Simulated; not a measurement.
Born–Oppenheimer molecular dynamics of GeH4O (6 atoms, charge 0, multiplicity 1). It starts at the highest image of a converged band. Of that band: Beside the main top the profile has a ripple of under 15 meV (maxima at images 1, 5), which may be a very shallow well or noise. Neighbouring images differ by up to 1.3 eV, so the band resolves the path poorly. A vibrational analysis at the climbing image gives one clearly imaginary mode, 1500i cm⁻¹: a first-order saddle point.

These are results of RKS PBE0-D4/def2-mTZVP, not measurements.

| Quantity | Value |
| --- | --- |
| ensemble | NVE (velocity Verlet) |
| time step | 0.5 fs |
| steps asked | 200 |
| starting velocities drawn for | 300 K |
| seed | 4183 |

First frame:

```xyz
6
Properties=species:S:1:pos:R:3
Ge 0.172 0.036 -0.350
O 0.736 0.205 1.597
H 0.637 -0.648 2.043
H 1.565 -0.012 0.514
H -0.713 1.294 -0.543
H -0.825 -1.157 -0.335
```

How far do the bonds stretch over the last three quarters of this one trajectory? (Pairs bonded in most of those frames.)


```tsv
bond	mean (Å)	spread (Å)	shortest	longest
Ge1–H5	1.607	0.019	1.57	1.64
Ge1–H6	1.616	0.031	1.56	1.67
O2–H3	0.973	0.040	0.90	1.04
O2–H4	0.981	0.056	0.90	1.08
```

Mean temperature of the second half: 1495 K. The conserved energy stayed within 0.66 meV per atom of its start (net change -0.45 meV per atom), so the integration is sound. The kinetic energy rose, since the run started high on the potential surface and went downhill. It ends in pieces (GeH2 + H2O), so much of that is their flight and rotation, not heat. A run of 0.1 ps of so small a system gives no equilibrium averages. The orbitals stay closed-shell, which can raise the energy where a bond breaks towards radicals; this wasn't checked here.

Time of the run: 5.9 min on 1 thread of Intel(R) Xeon(R) CPU @ 2.60GHz (Ice Lake), with other jobs on the host, peak memory 0.15 GiB.
